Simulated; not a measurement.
Results of a calculation; reference values are marked as such.
Ts I, 117 electrons, occupied as [Rn] 5f14 6d10 7p5 6f2 (a chosen configuration; the ground configuration is not known).

Code: a radial shooting solver on a logarithmic mesh with Libxc functionals. Model: Dirac Kohn-Sham, PBE, spin-unpolarised, spherical densities, finite nucleus; open shells fill j = l - 1/2 first; Fermi nuclear charge, rms radius 6.13 fm (estimated from 0.836 A^(1/3) + 0.57 fm).

Energy parts (hartree):
| part | energy |
|---|---|
| total | -53524.5173 |
| kinetic | 80791.0631 |
| electron-nucleus | -152205.2215 |
| Hartree | 18660.0924 |
| exchange-correlation | -770.4512 |

Orbitals (lengths in bohr, moments of r in powers of bohr; r(max) is where P^2 peaks; r(90%) holds 90 % of the orbital's charge):
orbital,occ.,eigenvalue (hartree),r(90%),r(max),<r^2>,<r^4>,small-component weight
1s1/2,2,-7945.742,0.0173,0.004635,0.0001198,4.665e-08,2.31e-01
2s1/2,2,-1652.035,0.0600,0.03164,0.001683,5.387e-06,5.77e-02
2p1/2,2,-1618.670,0.0499,0.01977,0.001050,2.684e-06,5.89e-02
2p3/2,4,-1103.207,0.0692,0.03280,0.002197,9.592e-06,4.27e-02
3s1/2,2,-448.0097,0.147,0.09198,0.01127,0.0001971,2.03e-02
3p1/2,2,-429.8726,0.139,0.08294,0.009707,0.0001551,2.06e-02
3p3/2,4,-304.2531,0.174,0.1080,0.01569,0.0003868,1.57e-02
3d3/2,4,-274.0823,0.154,0.08127,0.01142,0.0002301,1.56e-02
3d5/2,6,-253.9530,0.162,0.08720,0.01291,0.0002867,1.47e-02
4s1/2,2,-131.5576,0.304,0.2042,0.05069,0.003684,8.03e-03
4p1/2,2,-122.2463,0.300,0.1979,0.04864,0.003475,8.00e-03
4p3/2,4,-85.91826,0.364,0.2432,0.07235,0.007554,6.14e-03
4d3/2,4,-71.08470,0.359,0.2292,0.06809,0.007029,5.90e-03
4d5/2,6,-65.53381,0.375,0.2404,0.07464,0.008393,5.54e-03
4f5/2,6,-46.14186,0.355,0.1952,0.06289,0.006616,5.17e-03
4f7/2,8,-44.48504,0.362,0.1999,0.06572,0.007181,5.02e-03
5s1/2,2,-36.31848,0.584,0.4048,0.1930,0.05160,3.12e-03
5p1/2,2,-31.99114,0.594,0.4062,0.1977,0.05490,3.03e-03
5p3/2,4,-21.24953,0.717,0.4896,0.2886,0.1166,2.26e-03
5d3/2,4,-14.85608,0.762,0.5022,0.3189,0.1474,2.01e-03
5d5/2,6,-13.38927,0.798,0.5246,0.3491,0.1767,1.87e-03
5f5/2,6,-5.73440,0.923,0.5515,0.4433,0.3139,1.45e-03
5f7/2,8,-5.39808,0.945,0.5630,0.4640,0.3444,1.39e-03
6s1/2,2,-7.95398,1.15,0.7867,0.7569,0.7925,1.01e-03
6p1/2,2,-6.27470,1.22,0.8167,0.8388,0.9888,9.14e-04
6p3/2,4,-3.75675,1.52,1.002,1.296,2.378,6.10e-04
6d3/2,4,-1.72285,1.87,1.145,1.884,5.380,4.22e-04
6d5/2,6,-1.48628,1.99,1.207,2.124,6.889,3.75e-04
6f5/2,2,-0.01732,15.2,8.410,101.8,21200,1.37e-05
6f7/2,0,-0.01610,15.9,9.149,115.7,25820,1.00e-05
7p1/2,2,-0.84290,2.97,1.841,4.802,33.99,1.70e-04
7p3/2,3,-0.48007,3.89,2.382,8.175,99.53,9.74e-05

The highest occupied level is 6f5/2 at -0.471 eV. The density falls to 0.001 e/bohr^3 at r = 4.73 bohr. The electron density at the nucleus is 5.55e+07 e/bohr^3. Summed over all electrons, <r^2> = 280.3 bohr^2, which gives a Langevin (diamagnetic) susceptibility term of -222 x 10^-6 cm^3/mol.

The run behind this took 0.28 s of wall time on one thread (processor not recorded).
